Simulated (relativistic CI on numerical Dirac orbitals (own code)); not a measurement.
## Energy levels of Bh IV

Method of calculation: Dirac-Coulomb-Breit CI, KLI orbitals optimised for each configuration, QED by a radiative potential, valence Slater integrals scaled by 0.85, P86 correlation energy added to each configuration (own radial code, finite nucleus).

Configurations in the expansion (outside the closed core [Xe] 4f14 5d10 5f14 6s2): 6p⁶6d⁴, 6p⁶6d²7s², 6p⁶6d³7p, 6p⁶6d²7s7p, 6p⁶6d³6f, 6p⁶6d³8s, 6p⁶6d³7d, 6p⁶6d²6f², 6p⁶6d²7s8s, 6p⁶6d³8p, 6p⁶6d²7p², 6p⁶6d²6f7s, 6p⁶6d³8d, 6p⁶6d³7f, 6p⁶6d³5g, 6p⁵6d⁵. Levels of other configurations are missing.

The lowest level is 6p⁶6d⁴ ³P0, with 46 % of that term; Hund's rules for 6p⁶6d⁴ give ⁵D with J = 0, of which the calculation keeps J, while another term leads.

```
No.    Configuration  Term  J  E (eV)   %  Next component (%)      jj configuration (%)
  1           6p⁶6d⁴    ³P  0  0.0000  46               46 ⁵D              6d3/2^4 (89)
  2           6p⁶6d⁴    ⁵D  1  0.9210  75               24 ³P        6d3/2^3 6d5/2 (91)
  3           6p⁶6d⁴    ⁵D  2  1.5470  81                6 ³P        6d3/2^3 6d5/2 (50)
  4           6p⁶6d⁴    ⁵D  3  1.9201  67               17 ³F        6d3/2^3 6d5/2 (50)
  5           6p⁶6d⁴    ⁵D  4  1.9762  33               31 ³F        6d3/2^3 6d5/2 (80)
  6           6p⁶6d⁴    ⁵D  0  2.6765  51               30 ³P      6d3/2^2 6d5/2^2 (84)
  7           6p⁶6d⁴    ³H  4  2.9421  45               38 ⁵D      6d3/2^2 6d5/2^2 (75)
  8           6p⁶6d⁴    ³F  2  3.1398  54     17 6p⁶6d²7s² ³F      6d3/2^2 6d5/2^2 (56)
  9           6p⁶6d⁴    ³G  3  3.2345  53               21 ⁵D      6d3/2^2 6d5/2^2 (56)
 10           6p⁶6d⁴    ³P  1  3.5601  63               18 ⁵D      6d3/2^2 6d5/2^2 (72)
 11           6p⁶6d⁴    ³H  5  3.5718  73               27 ³G      6d3/2^2 6d5/2^2 (99)
 12        6p⁶6d²7s²    ³F  2  3.7616  40        23 6p⁶6d⁴ ¹D              6d3/2^2 (54)
 13           6p⁶6d⁴    ³H  6  3.8492  63               36 ¹I      6d3/2^2 6d5/2^2 (94)
 14           6p⁶6d⁴    ³G  4  4.1263  66               27 ¹G      6d3/2^2 6d5/2^2 (89)
 15           6p⁶6d⁴    ³D  2  4.2029  42               39 ³P      6d3/2^2 6d5/2^2 (82)
 16           6p⁶6d⁴    ³D  3  4.3149  41               40 ³F      6d3/2^2 6d5/2^2 (78)
 17           6p⁶6d⁴    ³F  4  4.5704  36               25 ³H        6d3/2 6d5/2^3 (66)
 18           6p⁶6d⁴    ³F  3  4.7901  35               31 ³G        6d3/2 6d5/2^3 (67)
 19           6p⁶6d⁴    ³P  2  5.0829  38               24 ³F        6d3/2 6d5/2^3 (43)
 20           6p⁶6d⁴    ³D  1  5.3039  73               15 ³P        6d3/2 6d5/2^3 (71)
 21           6p⁶6d⁴    ³G  5  5.3448  73               27 ³H        6d3/2 6d5/2^3 (99)
 22        6p⁶6d²7s²    ³P  0  5.4593  47        29 6p⁶6d⁴ ³P              6d3/2^2 (58)
 23           6p⁶6d⁴    ¹I  6  5.5158  63               36 ³H        6d3/2 6d5/2^3 (94)
 24        6p⁶6d²7s²    ³F  3  5.5361  51        22 6p⁶6d⁴ ³D          6d3/2 6d5/2 (51)
 25           6p⁶6d⁴    ³F  4  5.5627  61               18 ¹G      6d3/2^2 6d5/2^2 (65)
 26           6p⁶6d⁴    ³P  2  5.9385  65               21 ³D      6d3/2^2 6d5/2^2 (60)
 27           6p⁶6d⁴    ¹S  0  6.0887  62     22 6p⁶6d²7s² ³P        6d3/2 6d5/2^3 (58)
 28           6p⁶6d⁴    ³F  2  6.1442  33               25 ¹D      6d3/2^2 6d5/2^2 (35)
 29           6p⁶6d⁴    ¹F  3  6.3984  61               18 ³D        6d3/2 6d5/2^3 (83)
 30        6p⁶6d²7s²    ³P  1  6.4143  49        41 6p⁶6d⁴ ³P          6d3/2 6d5/2 (49)
 31           6p⁶6d⁴    ¹G  4  6.4520  42     32 6p⁶6d²7s² ¹G          6d3/2 6d5/2 (50)
 32           6p⁶6d⁴    ¹G  4  6.7104  31               26 ³F              6d5/2^4 (64)
 33        6p⁶6d²7s²    ¹D  2  6.8846  33               18 ³F          6d3/2 6d5/2 (50)
 34           6p⁶6d⁴    ³F  2  7.3737  43               31 ¹D              6d5/2^4 (48)
 35           6p⁶6d⁴    ³F  3  7.6217  63     18 6p⁶6d²7s² ³F        6d3/2 6d5/2^3 (78)
 36        6d³(4F)7p   ⁵G°  2  7.8459  31              30 ³F°        6d3/2^3 7p1/2 (76)
 37           6p⁶6d⁴    ³P  0  7.9463  62               20 ¹S      6d3/2^2 6d5/2^2 (46)
 38           6p⁶6d⁴    ³P  1  7.9869  56     41 6p⁶6d²7s² ³P        6d3/2 6d5/2^3 (54)
 39           6p⁶6d⁴    ³F  4  8.1513  33               31 ¹G        6d3/2 6d5/2^3 (51)
 40        6p⁶6d²7s²    ³P  2  8.5679  49        28 6p⁶6d⁴ ¹D              6d5/2^2 (44)
 41        6d³(4F)7p   ³D°  1  8.7247  41              28 ⁵F°        6d3/2^3 7p1/2 (70)
 42        6p⁶6d²7s²    ¹G  4  8.8063  50               24 ³F              6d5/2^2 (56)
 43  6d²(3F)7s<4F>7p   ⁵G°  2  9.3684  52     17 6p⁶6d³7p ⁵G°     6d3/2^2 7s 7p1/2 (69)
 44           6p⁶6d⁴    ¹S  0  9.4453  41     39 6p⁶6d²7s² ¹S              6d5/2^2 (46)
 45        6d³(4F)7p   ⁵G°  3  9.4505  51              19 ³F°  6d3/2^2 6d5/2 7p1/2 (79)
```

Energies count from the lowest computed level; ° marks odd parity. Percentages are summed over parent terms; the parents shown are those of the largest component, closed shells are left out there, and <> holds an intermediate term. Filled j subshells are mostly left out of the jj labels.

The mean weight of the leading LS term, summed over parents, in these 45 levels is 52 %, and that of the leading jj configuration (from the same eigenvectors) 66 %, so jj coupling describes them better and the LS labels are nominal.

For a near-neutral ion this model can misplace configurations by up to about 10,000 cm⁻¹ (more where the count of f electrons changes) and terms by 10 to 25 % of their spread. Rates follow the energies as ν³ (E1, M1) or ν⁵ (E2), so they and the lifetimes can be off by large factors. The fine structure of a lone outer electron comes out too small, for d and f at times inverted, and misplaced configurations move strength between like terms.

LS names give the leading component of a level, which can be under half, so a name can repeat, a term be missing and a line seem to break the LS rules.

Time and hardware: the run behind this took 3.3 s of wall time on one thread (processor not recorded).
